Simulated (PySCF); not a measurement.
PySCF job for GeHCl3, SMILES [Cl][GeH]([Cl])[Cl], HF/def2-TZVP. The structure is a stationary point at r2SCAN-D4/def2-SVP. The isomer is the one that the SMILES or the coordinates give; other isomers of the formula were not compared.

```python
import numpy as np
from pyscf import gto, scf, dft, lo
from pyscf.data import radii
from pyscf.prop.polarizability import rks as pol

mol = gto.M(
    atom='''
    Ge   -0.00000000    0.00000000    0.43698295
    Cl    1.73669978   -1.00268408   -0.31263058
    Cl   -1.73669978   -1.00268409   -0.31263058
    Cl   -0.00000000    2.00536817   -0.31263058
    H    -0.00000001    0.00000000    1.96070531
    ''',
    basis='def2-TZVP',
    charge=0,
    spin=0,
    symmetry=True,
    max_memory=1600,
    verbose=4,
)
mf = scf.RHF(mol).density_fit(auxbasis='def2-universal-jkfit')
mf.conv_tol = 1e-10
mf.max_cycle = 100
mf.kernel()
mf.analyze()

# [left out here: the lines that compute and print the populations, bond orders and multipoles]
```

It prints:

```
PySCF version 2.14.0

[INPUT] verbose = 4
[INPUT] num. atoms = 5
[INPUT] num. electrons = 84
[INPUT] charge = 0
[INPUT] spin (= nelec alpha-beta = 2S) = 0
[INPUT] symmetry True subgroup None
[INPUT] Mole.unit = angstrom
[INPUT] Symbol           X                Y                Z      unit          X                Y                Z       unit  Magmom
[INPUT]  1 Ge     0.000000000000   0.000000000000   0.436982950000 AA    0.000000000000   0.000000000000   0.825778096605 Bohr   0.0
[INPUT]  2 Cl     1.736699780000  -1.002684080000  -0.312630580000 AA    3.281886944792  -1.894798300661  -0.590786174364 Bohr   0.0
[INPUT]  3 Cl    -1.736699780000  -1.002684090000  -0.312630580000 AA   -3.281886944792  -1.894798319559  -0.590786174364 Bohr   0.0
[INPUT]  4 Cl     0.000000000000   2.005368170000  -0.312630580000 AA    0.000000000000   3.789596620220  -0.590786174364 Bohr   0.0
[INPUT]  5 H     -0.000000010000   0.000000000000   1.960705310000 AA   -0.000000018897   0.000000000000   3.705196046880 Bohr   0.0

nuclear repulsion = 555.49590026159
point group symmetry = C3v, use subgroup Cs
symmetry origin: [-2.24967396e-10  0.00000000e+00  2.92457614e-09]
symmetry axis x: [ 8.66025403e-01  5.00000002e-01 -1.93818580e-10]
symmetry axis y: [ 2.23802424e-10 -9.86058532e-18  1.00000000e+00]
symmetry axis z: [ 5.00000002e-01 -8.66025403e-01 -1.11901221e-10]
num. orbitals of irrep A' = 99
num. orbitals of irrep A" = 66
number of shells = 59
number of NR pGTOs = 297
number of NR cGTOs = 165
basis = def2-TZVP
ecp = {}


[settings echo left out]
init E= -3454.24881304814
HOMO (A') = -0.385133100502795  LUMO (A') = 0.00735394313675641  gap/eV = 10.68012
cycle= 1 E= -3454.53123449955  delta_E= -0.282  |g|= 0.617  |ddm|= 1.86
HOMO (A") = -0.467866682939218  LUMO (A') = 0.0190303244819674  gap/eV = 13.24914
cycle= 2 E= -3454.59168037144  delta_E= -0.0604  |g|= 0.475  |ddm|= 0.73
HOMO (A") = -0.467371694570257  LUMO (A') = 0.073926996317077  gap/eV = 14.72949
[...]
MO #82 (A" #31), energy= 1.0780728707214 occ= 0
MO #83 (A' #52), energy= 1.16526015322413 occ= 0
MO #84 (A' #53), energy= 1.23120549493746 occ= 0
MO #85 (A" #32), energy= 1.23120549479385 occ= 0
MO #86 (A' #54), energy= 1.30417529375862 occ= 0
MO #87 (A' #55), energy= 1.31320635761264 occ= 0
MO #88 (A" #33), energy= 1.31320635836476 occ= 0
MO #89 (A' #56), energy= 1.36004050909261 occ= 0
MO #90 (A" #34), energy= 1.36004050898049 occ= 0
MO #91 (A' #57), energy= 1.43080606034076 occ= 0
MO #92 (A" #35), energy= 1.44867265536348 occ= 0
MO #93 (A' #58), energy= 1.48727873385702 occ= 0
MO #94 (A" #36), energy= 1.48727873423449 occ= 0
MO #95 (A' #59), energy= 1.52985685150248 occ= 0
MO #96 (A' #60), energy= 2.01779586347052 occ= 0
MO #97 (A" #37), energy= 2.0177958637634 occ= 0
MO #98 (A" #38), energy= 2.08958141981786 occ= 0
MO #99 (A' #61), energy= 2.09566022596416 occ= 0
MO #100 (A" #39), energy= 2.09566022585481 occ= 0
MO #101 (A' #62), energy= 2.11113245189462 occ= 0
MO #102 (A' #63), energy= 2.11800872598319 occ= 0
MO #103 (A" #40), energy= 2.11800872658946 occ= 0
MO #104 (A" #41), energy= 2.15242892628021 occ= 0
MO #105 (A' #64), energy= 2.17037073970189 occ= 0
MO #106 (A" #42), energy= 2.17037074005857 occ= 0
MO #107 (A' #65), energy= 2.21088284106864 occ= 0
MO #108 (A" #43), energy= 2.21088284169855 occ= 0
MO #109 (A' #66), energy= 2.22881099890323 occ= 0
MO #110 (A' #67), energy= 2.23125142093598 occ= 0
MO #111 (A" #44), energy= 2.25754698727604 occ= 0
MO #112 (A' #68), energy= 2.2575469880582 occ= 0
MO #113 (A" #45), energy= 2.36924798432987 occ= 0
MO #114 (A' #69), energy= 2.38689638072305 occ= 0
MO #115 (A' #70), energy= 2.39143256855819 occ= 0
MO #116 (A" #46), energy= 2.39143256855824 occ= 0
MO #117 (A' #71), energy= 2.39203297401418 occ= 0
MO #118 (A" #47), energy= 2.3920329739689 occ= 0
MO #119 (A" #48), energy= 2.392939765783 occ= 0
MO #120 (A' #72), energy= 2.405562056914 occ= 0
MO #121 (A" #49), energy= 2.40556205705453 occ= 0
MO #122 (A" #50), energy= 2.45081462159855 occ= 0
MO #123 (A' #73), energy= 2.45081462331033 occ= 0
MO #124 (A' #74), energy= 2.45638981195405 occ= 0
MO #125 (A' #75), energy= 2.47301103625959 occ= 0
MO #126 (A' #76), energy= 2.51667624704268 occ= 0
MO #127 (A" #51), energy= 2.5166762469625 occ= 0
MO #128 (A' #77), energy= 2.53173924823848 occ= 0
MO #129 (A" #52), energy= 2.53323838480822 occ= 0
MO #130 (A' #78), energy= 2.5332383858032 occ= 0
MO #131 (A' #79), energy= 2.55741056084958 occ= 0
MO #132 (A" #53), energy= 2.58355904472243 occ= 0
MO #133 (A" #54), energy= 2.58734382391204 occ= 0
MO #134 (A' #80), energy= 2.58734382460565 occ= 0
MO #135 (A' #81), energy= 2.66903734597402 occ= 0
MO #136 (A" #55), energy= 2.66903734650755 occ= 0
MO #137 (A' #82), energy= 2.71853266175622 occ= 0
MO #138 (A" #56), energy= 2.71853266192207 occ= 0
MO #139 (A' #83), energy= 2.73466156065085 occ= 0
MO #140 (A' #84), energy= 2.77423766075436 occ= 0
MO #141 (A" #57), energy= 2.80903123713491 occ= 0
MO #142 (A" #58), energy= 3.05811776953503 occ= 0
MO #143 (A' #85), energy= 3.05811777122549 occ= 0
MO #144 (A' #86), energy= 3.1222230781818 occ= 0
MO #145 (A' #87), energy= 3.17536891037705 occ= 0
MO #146 (A" #59), energy= 3.17536891379734 occ= 0
MO #147 (A" #60), energy= 3.24038649246881 occ= 0
MO #148 (A' #88), energy= 3.24038649419243 occ= 0
MO #149 (A' #89), energy= 3.31115930959445 occ= 0
MO #150 (A' #90), energy= 4.88699319982106 occ= 0
MO #151 (A' #91), energy= 5.2069704352709 occ= 0
MO #152 (A" #61), energy= 5.20697043993609 occ= 0
MO #153 (A' #92), energy= 6.13120935962955 occ= 0
MO #154 (A" #62), energy= 11.4686494253884 occ= 0
MO #155 (A' #93), energy= 11.4686494256987 occ= 0
MO #156 (A' #94), energy= 11.4844000456306 occ= 0
MO #157 (A" #63), energy= 11.4844000455252 occ= 0
MO #158 (A" #64), energy= 11.4868870041424 occ= 0
MO #159 (A' #95), energy= 11.4875345374211 occ= 0
MO #160 (A' #96), energy= 11.7380212585081 occ= 0
MO #161 (A' #97), energy= 11.7796602646805 occ= 0
MO #162 (A" #65), energy= 11.7796602653709 occ= 0
MO #163 (A' #98), energy= 25.7679313580825 occ= 0
MO #164 (A" #66), energy= 25.7679313581104 occ= 0
MO #165 (A' #99), energy= 25.8779862890997 occ= 0
 ** Mulliken pop on meta-lowdin orthogonal AOs  **
 ** Mulliken pop  **
pop of  0 Ge 1s           1.99998
pop of  0 Ge 2s           1.99980
pop of  0 Ge 3s           1.99916
pop of  0 Ge 4s           0.99463
pop of  0 Ge 5s           0.00660
pop of  0 Ge 6s           0.00153
pop of  0 Ge 2px          1.99997
pop of  0 Ge 2py          1.99997
pop of  0 Ge 2pz          1.99997
pop of  0 Ge 3px          1.99983
pop of  0 Ge 3py          1.99983
pop of  0 Ge 3pz          1.99986
pop of  0 Ge 4px          0.54615
pop of  0 Ge 4py          0.54615
pop of  0 Ge 4pz          0.76826
pop of  0 Ge 5px          0.01482
pop of  0 Ge 5py          0.01482
pop of  0 Ge 5pz          0.01325
pop of  0 Ge 6px          0.00090
pop of  0 Ge 6py          0.00090
pop of  0 Ge 6pz          0.00081
pop of  0 Ge 3dxy         1.99981
pop of  0 Ge 3dyz         1.99988
pop of  0 Ge 3dz^2        1.99975
pop of  0 Ge 3dxz         1.99988
pop of  0 Ge 3dx2-y2      1.99981
pop of  0 Ge 4dxy         0.00723
pop of  0 Ge 4dyz         0.00500
pop of  0 Ge 4dz^2        0.00885
pop of  0 Ge 4dxz         0.00500
pop of  0 Ge 4dx2-y2      0.00723
pop of  0 Ge 5dxy         0.00317
pop of  0 Ge 5dyz         0.00271
pop of  0 Ge 5dz^2        0.00272
pop of  0 Ge 5dxz         0.00271
pop of  0 Ge 5dx2-y2      0.00317
pop of  0 Ge 6dxy         0.00107
pop of  0 Ge 6dyz         0.00035
pop of  0 Ge 6dz^2        0.00084
pop of  0 Ge 6dxz         0.00035
pop of  0 Ge 6dx2-y2      0.00107
pop of  0 Ge 4f-3         0.00200
pop of  0 Ge 4f-2         0.00082
pop of  0 Ge 4f-1         0.00106
pop of  0 Ge 4f+0         0.00184
pop of  0 Ge 4f+1         0.00106
pop of  0 Ge 4f+2         0.00082
pop of  0 Ge 4f+3         0.00223
pop of  1 Cl 1s           2.00000
pop of  1 Cl 2s           1.99995
pop of  1 Cl 3s           1.86782
pop of  1 Cl 4s           0.00105
pop of  1 Cl 5s           0.00010
pop of  1 Cl 2px          1.99999
pop of  1 Cl 2py          1.99999
pop of  1 Cl 2pz          1.99999
pop of  1 Cl 3px          1.66830
pop of  1 Cl 3py          1.85055
pop of  1 Cl 3pz          1.89986
pop of  1 Cl 4px          0.00149
pop of  1 Cl 4py          0.00132
pop of  1 Cl 4pz          0.00173
pop of  1 Cl 5px          0.00052
pop of  1 Cl 5py          0.00033
pop of  1 Cl 5pz          0.00029
pop of  1 Cl 6px          0.00027
pop of  1 Cl 6py          0.00017
pop of  1 Cl 6pz          0.00016
pop of  1 Cl 3dxy         0.00712
pop of  1 Cl 3dyz         0.00199
pop of  1 Cl 3dz^2        0.00249
pop of  1 Cl 3dxz         0.00478
pop of  1 Cl 3dx2-y2      0.00422
pop of  1 Cl 4dxy         0.00028
pop of  1 Cl 4dyz         0.00014
pop of  1 Cl 4dz^2        0.00015
pop of  1 Cl 4dxz         0.00028
pop of  1 Cl 4dx2-y2      0.00028
pop of  1 Cl 4f-3         0.00038
pop of  1 Cl 4f-2         0.00027
pop of  1 Cl 4f-1         0.00006
pop of  1 Cl 4f+0         0.00016
pop of  1 Cl 4f+1         0.00017
pop of  1 Cl 4f+2         0.00015
pop of  1 Cl 4f+3         0.00021
pop of  2 Cl 1s           2.00000
pop of  2 Cl 2s           1.99995
pop of  2 Cl 3s           1.86782
pop of  2 Cl 4s           0.00105
pop of  2 Cl 5s           0.00010
pop of  2 Cl 2px          1.99999
pop of  2 Cl 2py          1.99999
pop of  2 Cl 2pz          1.99999
pop of  2 Cl 3px          1.66830
pop of  2 Cl 3py          1.85055
pop of  2 Cl 3pz          1.89986
pop of  2 Cl 4px          0.00149
pop of  2 Cl 4py          0.00132
pop of  2 Cl 4pz          0.00173
pop of  2 Cl 5px          0.00052
pop of  2 Cl 5py          0.00033
pop of  2 Cl 5pz          0.00029
pop of  2 Cl 6px          0.00027
pop of  2 Cl 6py          0.00017
pop of  2 Cl 6pz          0.00016
pop of  2 Cl 3dxy         0.00712
pop of  2 Cl 3dyz         0.00199
pop of  2 Cl 3dz^2        0.00249
pop of  2 Cl 3dxz         0.00478
pop of  2 Cl 3dx2-y2      0.00422
pop of  2 Cl 4dxy         0.00028
pop of  2 Cl 4dyz         0.00014
pop of  2 Cl 4dz^2        0.00015
pop of  2 Cl 4dxz         0.00028
pop of  2 Cl 4dx2-y2      0.00028
pop of  2 Cl 4f-3         0.00038
pop of  2 Cl 4f-2         0.00027
pop of  2 Cl 4f-1         0.00006
pop of  2 Cl 4f+0         0.00016
pop of  2 Cl 4f+1         0.00017
pop of  2 Cl 4f+2         0.00015
pop of  2 Cl 4f+3         0.00021
pop of  3 Cl 1s           2.00000
pop of  3 Cl 2s           1.99995
pop of  3 Cl 3s           1.86782
pop of  3 Cl 4s           0.00105
pop of  3 Cl 5s           0.00010
pop of  3 Cl 2px          2.00000
pop of  3 Cl 2py          1.99999
pop of  3 Cl 2pz          1.99999
pop of  3 Cl 3px          1.94168
pop of  3 Cl 3py          1.57717
pop of  3 Cl 3pz          1.89986
pop of  3 Cl 4px          0.00123
pop of  3 Cl 4py          0.00157
pop of  3 Cl 4pz          0.00173
pop of  3 Cl 5px          0.00023
pop of  3 Cl 5py          0.00062
pop of  3 Cl 5pz          0.00029
pop of  3 Cl 6px          0.00012
pop of  3 Cl 6py          0.00032
pop of  3 Cl 6pz          0.00016
pop of  3 Cl 3dxy         0.00278
pop of  3 Cl 3dyz         0.00618
pop of  3 Cl 3dz^2        0.00249
pop of  3 Cl 3dxz         0.00059
pop of  3 Cl 3dx2-y2      0.00856
pop of  3 Cl 4dxy         0.00029
pop of  3 Cl 4dyz         0.00035
pop of  3 Cl 4dz^2        0.00015
pop of  3 Cl 4dxz         0.00006
pop of  3 Cl 4dx2-y2      0.00027
pop of  3 Cl 4f-3         0.00038
pop of  3 Cl 4f-2         0.00009
pop of  3 Cl 4f-1         0.00023
pop of  3 Cl 4f+0         0.00016
pop of  3 Cl 4f+1         0.00000
pop of  3 Cl 4f+2         0.00034
pop of  3 Cl 4f+3         0.00021
pop of  4 H 1s            1.06940
pop of  4 H 2s            0.00638
pop of  4 H 3s            0.00088
pop of  4 H 2px           0.00009
pop of  4 H 2py           0.00009
pop of  4 H 2pz           0.00451
 [note: PySCF takes these on meta-Lowdin orbitals]
 ** Mulliken atomic charges  **
charge of    0Ge =      1.03240
charge of    1Cl =     -0.31702
charge of    2Cl =     -0.31702
charge of    3Cl =     -0.31702
charge of    4H =     -0.08135
Dipole moment(X, Y, Z, Debye):  0.00000,  0.00000,  1.65346
Mulliken charges [ 0.9669 -0.3437 -0.3437 -0.3437  0.0641] spin [0. 0. 0. 0. 0.]
lowdin charges [-0.2315  0.0982  0.0982  0.0982 -0.063 ] spin [0. 0. 0. 0. 0.]
meta_lowdin charges [ 1.0324 -0.317  -0.317  -0.317  -0.0813] spin [0. 0. 0. 0. 0.]
IAO charges [ 1.1062 -0.3298 -0.3298 -0.3298 -0.1167] spin [0. 0. 0. 0. 0.]
bond order Ge1-Cl2: Mayer 0.989, Wiberg (Lowdin) 1.684
bond order Ge1-Cl3: Mayer 0.989, Wiberg (Lowdin) 1.684
bond order Ge1-Cl4: Mayer 0.989, Wiberg (Lowdin) 1.684
bond order Ge1-H5: Mayer 0.928, Wiberg (Lowdin) 0.954
dipole / D [0.     0.     1.6535] traceless quadrupole (Buckingham) / D A [[-2.1029 -0.     -0.    ]
 [-0.     -2.1029 -0.    ]
 [-0.     -0.      4.2059]]
ESP charges [ 0.1842 -0.0924 -0.0924 -0.0921  0.0927]
Isotropic polarizability 58.6690285507
Polarizability anisotropy 14.0413718744
```

The run converged.

Cost: roughly 22 core-seconds.
